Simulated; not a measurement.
**What each rung costs, and what it gives**

Saddle point of CH5AlBrF, singlet (CH₃AlBrF ([CH3][Al]([F])[Br]) + H₂ → CH₄AlF ([CH3][AlH][F]) + HBr (still joined by a long Al–Br bond); bonds formed: Al1–H6, Br2–H5; bonds broken: H5–H6; bonds weakened to dative contacts: Al1–Br2), PBE0-D4/def2-TZVP structure:

```
9
angstrom
Al -0.6474 -0.0298 -0.3521
Br 0.3809 2.5116 -0.5860
C 0.4788 -0.9202 0.9441
F -2.2509 0.2574 -0.0725
H 0.1875 1.4533 -1.6302
H -0.2579 0.0415 -1.9300
H 1.5351 -0.8448 0.6747
H 0.3477 -0.4864 1.9389
H 0.2263 -1.9827 1.0130
```

Barriers are electronic and count from the start structure reached by relaxing down the imaginary mode.

Program: an electronic-structure code. Basis: as named in each row. Cores are frozen in the correlated methods. Filled d shells of the heavier atoms are correlated. The def2 sets are not built for correlating such inner shells, so the correlated values are less sure here. B3LYP uses VWN-RPA correlation. Extrapolation: Hartree–Fock as exp(−7.88 √X), correlation as X^−2.97.

Times are rough, for one single point on 4 threads of a shared host (AMD EPYC 9R45).

The estimate by CCSD(T) at an estimated basis limit (MP2 extrapolated from triple and quadruple zeta, plus CCSD(T) − MP2 in triple zeta) is 36.52 kcal/mol.

```
      method       basis  time (s)  barrier (kcal/mol)  method less estimate
          HF      STO-3G   under 1               52.56                 16.04
      PBE-D4      STO-3G   under 1               36.54                  0.02
       SPW92    def2-SVP   under 1               25.59                -10.93
      PBE-D4    def2-SVP   under 1               29.12                 -7.40
    B3LYP-D4       6-31G   under 1               37.01                  0.49
     PBE0-D4    def2-SVP   under 1               31.83                 -4.69
       SPW92  def2-TZVPP   under 1               26.76                 -9.76
      PBE-D4  def2-TZVPP   under 1               30.74                 -5.77
     BLYP-D4  def2-TZVPP   under 1               32.48                 -4.04
     PBE0-D4  def2-TZVPP         1               33.18                 -3.34
    B3LYP-D4  def2-TZVPP         1               34.22                 -2.30
    BHLYP-D4  def2-TZVPP         1               37.00                  0.48
   r2SCAN-D4  def2-TZVPP         1               33.65                 -2.87
CAM-B3LYP-D4  def2-TZVPP         1               34.73                 -1.79
  r2SCAN0-D4  def2-TZVPP         2               35.18                 -1.34
     wB97M-V    def2-SVP         2               33.54                 -2.98
      B2PLYP  def2-TZVPP         2               35.63                 -0.89
    PBE-QIDH  def2-TZVPP         2               35.79                 -0.73
  RPA on PBE  def2-TZVPP         2               34.35                 -2.17
     CCSD(T)    def2-SVP         2               34.93                 -1.59
      B97M-V  def2-TZVPP         3               32.17                 -4.35
     wB97X-V  def2-TZVPP         3               35.64                 -0.88
     wB97M-V  def2-TZVPP         3               35.77                 -0.75
         MP2  def2-QZVPP         7               37.55                  1.03
     CCSD(T)  def2-TZVPP        40               35.72                 -0.80
```

All methods are single points on the PBE0-D4 structures.

T1 diagnostic: at most 0.010.

Labels in which every atom is bracketed show which atoms are joined, not bond orders.
